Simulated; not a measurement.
```yaml
crystal:
  periodic: [false, false, false]
  atoms:
    - {symbol: Ni, position_ang: [1.231324, -0.007147, 0.934178]}
    - {symbol: I, position_ang: [0.529517, 0.233455, 3.355343]}
    - {symbol: I, position_ang: [3.381140, -0.257251, -0.380046]}
    - {symbol: O, position_ang: [0.182093, 1.424650, 0.001311]}
    - {symbol: C, position_ang: [0.810850, 2.737745, 0.062120]}
    - {symbol: C, position_ang: [-0.348665, 3.720378, 0.094930]}
    - {symbol: C, position_ang: [-1.419999, 2.924737, 0.844648]}
    - {symbol: C, position_ang: [-1.245794, 1.537084, 0.257117]}
    - {symbol: H, position_ang: [1.477883, 2.827271, -0.807367]}
    - {symbol: H, position_ang: [1.413597, 2.781986, 0.986608]}
    - {symbol: H, position_ang: [-0.075968, 4.662228, 0.593525]}
    - {symbol: H, position_ang: [-0.685850, 3.959744, -0.927927]}
    - {symbol: H, position_ang: [-1.196822, 2.898950, 1.924292]}
    - {symbol: H, position_ang: [-2.438188, 3.317785, 0.705322]}
    - {symbol: H, position_ang: [-1.528004, 0.716441, 0.932406]}
    - {symbol: H, position_ang: [-1.767759, 1.423346, -0.709766]}
    - {symbol: O, position_ang: [0.040396, -1.422541, 0.159410]}
    - {symbol: C, position_ang: [0.245601, -2.739998, 0.746951]}
    - {symbol: C, position_ang: [-0.043420, -3.715927, -0.381948]}
    - {symbol: C, position_ang: [0.411251, -2.925019, -1.611100]}
    - {symbol: C, position_ang: [-0.086835, -1.529502, -1.286055]}
    - {symbol: H, position_ang: [-0.417896, -2.821555, 1.619845]}
    - {symbol: H, position_ang: [1.295699, -2.801119, 1.084041]}
    - {symbol: H, position_ang: [0.492915, -4.667472, -0.251914]}
    - {symbol: H, position_ang: [-1.122853, -3.936582, -0.439134]}
    - {symbol: H, position_ang: [1.511919, -2.917510, -1.679276]}
    - {symbol: H, position_ang: [0.003154, -3.309645, -2.557768]}
    - {symbol: H, position_ang: [0.505082, -0.717464, -1.732610]}
    - {symbol: H, position_ang: [-1.154361, -1.397068, -1.537116]}
basis:
  gaussian: {orbitals: def2-SVPD, fitting: {mean_field: def2-universal-jkfit}, nuclear_model: gaussian}
magnetization: {spin_polarized: true, initial_magnetization: 2}
hamiltonian: {xc: {name: HSE06}}
charge: 1
output: {forces: true}
```

```sh
$ dft run in.yaml --threads 2 --pin off --events-out ev --progress --plain --max-ram 32768MiB --backend cuda --devices 0, --max-vram 18GiB
```

Q: Predict how the program answers.

A: The program refused the input. The input holds a key that doesn't belong there (the charge goes under total_charge).
```
Error: YAML parse error: error: line 37 column 1: unknown field `charge`, expected one of crystal, accuracy, basis, kpoints, hamiltonian, magnetization, projection, total_charge, correlation, batch, efield, external_charges, scf, relax, neb, saddle, md, ramp, phonons, dielectric, real_time, elastic, magnetic_configurations, gw, evaluate, workflow, output, checkpoint, execution
35 | magnetization: {spin_polarized: true, initial_magnetization: 2}
36 | hamiltonian: {xc: {name: HSE06}}
37 | charge: 1
38 | output: {forces: true}
```

The run behind this (29 atoms in its input) lasted 0.05 s of wall time on one NVIDIA H100 GPU, with 2 threads of AMD EPYC 7R13. The host and GPU were shared, and the program was a development build.
